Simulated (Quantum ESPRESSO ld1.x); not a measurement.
Species: Cf74+. Configuration: [Ar] 3d6.

Method: scalar-relativistic Kohn-Sham, revPBE, spin-unpolarised, spherical densities, point nucleus; computed with ld1.x of Quantum ESPRESSO 7.5.

Energy parts (Ry):
part                       energy
total                  -53930.206
kinetic                 67711.931
electron-nucleus      -127321.561
Hartree                  6300.820
exchange-correlation     -621.396

Orbitals (lengths in bohr, moments of r in powers of bohr; r(max) is where P^2 peaks):
orbital,occ.,eigenvalue (Ry),r(max),<r>,<1/r>
1s,2,-10408.5,0.007182,0.01236,139.0
2s,2,-2328.00,0.04352,0.05168,32.90
2p,6,-1963.56,0.03795,0.04907,26.32
3s,2,-872.387,0.1216,0.1298,12.47
3p,6,-770.119,0.1252,0.1339,10.66
3d,6,-698.925,0.1015,0.1208,9.813

The highest occupied level is 3d at -9509.4 eV. For comparison, the ionisation energy in NIST's Atomic Spectra Database is 9480 eV (theoretical). In exact Kohn-Sham theory the highest level is minus the ionisation energy, but local and semilocal functionals leave it too shallow, through self-interaction and a potential that decays too fast; potentials with the right tail come closer. Summed over all electrons, <r^2> = 0.2890 bohr^2, which gives a Langevin (diamagnetic) susceptibility term of -0.229 x 10^-6 cm^3/mol. The density falls to 0.001 e/bohr^3 at r = 0.46 bohr.

Run on one thread of a shared host, so times are rough (Intel(R) Xeon(R) Processor @ 2.60GHz): 0.65 s of CPU time, 0.71 s wall, 31 iterations on 2149 mesh points.

Beside tabulated values, note that spin-unpolarised runs miss the spin-polarisation part of the exchange energy of open shells, and scalar-relativistic runs lack spin-orbit coupling.
